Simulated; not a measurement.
The numbers below are computed, except where a source is named.
All-electron atom: the curium ion Cm93+ in [He] 2s1.

Level of theory: Dirac Kohn-Sham, PBE, spin-unpolarised, spherical densities, finite nucleus; Fermi nuclear charge, rms radius 5.8153 fm (a radial shooting solver on a logarithmic mesh with Libxc functionals).

Energy parts (eV):
total: -326641.59
kinetic: 455955.45
electron-nucleus: -785983.75
Hartree: 5798.74
exchange-correlation: -2412.03

Orbitals (lengths in bohr, moments of r in powers of bohr):
[
 {"orbital": "1s1/2", "occ.": "2", "eigenvalue (eV)": "-142557.6", "<1/r>": "132.8", "<r>": "0.01275", "small-component weight": "1.41e-01"},
 {"orbital": "2s1/2", "occ.": "1", "eigenvalue (eV)": "-36368.08", "<1/r>": "35.40", "<r>": "0.05088", "small-component weight": "3.60e-02"},
 {"orbital": "2p1/2", "occ.": "0", "eigenvalue (eV)": "-36112.62", "<1/r>": "35.36", "<r>": "0.04054", "small-component weight": "3.59e-02"},
 {"orbital": "2p3/2", "occ.": "0", "eigenvalue (eV)": "-30834.02", "<1/r>": "25.11", "<r>": "0.05049", "small-component weight": "3.05e-02"},
 {"orbital": "3s1/2", "occ.": "0", "eigenvalue (eV)": "-15413.50", "<1/r>": "14.41", "<r>": "0.1216", "small-component weight": "1.52e-02"},
 {"orbital": "3d3/2", "occ.": "0", "eigenvalue (eV)": "-13734.09", "<1/r>": "11.32", "<r>": "0.1049", "small-component weight": "1.35e-02"},
 {"orbital": "3d5/2", "occ.": "0", "eigenvalue (eV)": "-13356.46", "<1/r>": "10.70", "<r>": "0.1095", "small-component weight": "1.32e-02"}
]

The highest occupied level is 2s1/2 at -36368 eV. Summed over all electrons, <r^2> = 0.003589 bohr^2, which gives a Langevin (diamagnetic) susceptibility term of -0.00284 x 10^-6 cm^3/mol. The electron density at the nucleus is 7.548e+06 e/bohr^3.

The run behind this needed 0.02 s of wall time on one thread (processor not recorded).
